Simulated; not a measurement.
Results of a calculation; reference values are marked as such.
Ionisation of the nobelium ion No3+, [Rn] 5f13, to No4+, [Rn] 5f12, under several functionals. Scalar-relativistic Kohn-Sham, spin-polarised, spherical densities, finite nucleus; open shells are filled with parallel spins first (spin-orbit coupling, left out, can overturn this in heavy ions); a radial shooting solver on a logarithmic mesh with Libxc functionals.

functional	E(No3+) (hartree)	Exc (hartree)	IE (eV)	-e(HOMO) (eV)	<r> HOMO (bohr)	IE error (eV)
RPBE	-36540.8397	-571.5448	44.734	36.325	1.008	+3.234
exchange-only r2SCAN	-36537.8023	-564.0279	43.190	34.874	1.008	+1.690
MS2 meta-GGA	-36539.4057	-568.1897	44.775	36.376	1.008	+3.275
BLYP	-36541.2914	-571.9105	44.567	36.180	1.009	+3.067
PBEsol	-36531.5208	-562.2978	44.837	36.426	1.008	+3.337
Wu-Cohen GGA	-36537.7697	-568.4498	44.833	36.424	1.008	+3.333
exchange-only B88	-36535.7162	-566.3036	43.302	34.956	1.011	+1.802
LDA (Slater exchange, VWN5 correlation)	-36522.4982	-553.3789	45.104	36.691	1.008	+3.604

NIST Atomic Spectra Database: 41.5 eV (semi-empirical). Closest: exchange-only r2SCAN. The Delta-SCF values span 1.91 eV, the total energies 18.79 hartree. The highest occupied level is 5f. Open shells are spherical and high-spin; term and fine-structure splittings are not resolved. Spin-orbit splitting is averaged out at the scalar-relativistic level.

Timing: 16 timed runs behind this took 0.4 to 0.46 s of wall time each (median 0.44 s), on one thread (processor not recorded).
